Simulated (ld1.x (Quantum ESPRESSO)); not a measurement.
## Pseudopotential generation for plutonium (Pu): PAW, PBE, non-relativistic.

```
Element                 : plutonium
Generator               : ld1.x (Quantum ESPRESSO) 7.5
Type                    : PAW
Functional              : PBE
Relativity              : non-relativistic
Frozen core             : [Xe] 4f14 5d10
Valence charge          : 16
Reference configuration : 5f6 6s2 6p6 6d0 7s2 7p0
Partial waves           : 6s (bound): rcut 2.40, rcutus 3.30 bohr; 7s (bound): rcut 2.40, rcutus 3.30 bohr; 6p (bound): rcut 2.45, rcutus 3.30 bohr; 7p (bound, empty): rcut 2.45, rcutus 3.30 bohr; 6d (bound, empty): rcut 2.10, rcutus 2.80 bohr; 6d channel at 1.2 Ry: rcut 2.10, rcutus 2.80 bohr; 5f (bound): rcut 0.80, rcutus 1.05 bohr; 5f channel at 0.1 Ry: rcut 0.80, rcutus 1.05 bohr
Local potential         : all-electron potential smoothed inside 1.00 bohr (lloc = -2)
Core correction         : Bessel-smoothed model core inside 0.60 bohr
Augmentation charge     : PSQ, inside the norm-conserving radii
```

All-electron outer shells of the reference configuration (PBE, non-relativistic, ld1.x):

```tsv
shell	level (eV)	outermost node (bohr)	outermost maximum (bohr)
5p	-201.98	0.42	0.72
5d	-110.79	0.42	0.76
6s	-35.03	0.86	1.50
6p	-21.00	0.90	1.66
5f	-8.26	0.41	0.93
7s	-3.22	1.99	4.19
6d	-2.69	1.03	2.30
7p	-1.35	2.30	5.24
```

What the tests gave:

| Item | Value |
| --- | --- |
| Configuration tests | test run stopped at test 5 of 7 (problems with find_qi) |
| Lowest eigenvalue of the overlap operator | -4.01 (d channel); it is negative, so in a basis up to 400 Ry S is not positive definite and the file is unfit for use |
| Density cutoff estimated by the generator | 813 Ry |

The ghost test of this file was not conclusive. Its overlap operator is not positive definite in a basis up to 400 Ry (lowest eigenvalue s -0.20, p -0.74, d -4.01), so the file is unfit for use: the generalised eigenproblem breaks down once the basis is large enough, and its test numbers describe a broken file.

Generation and tests took about 3.9 s on one core of a shared server CPU.
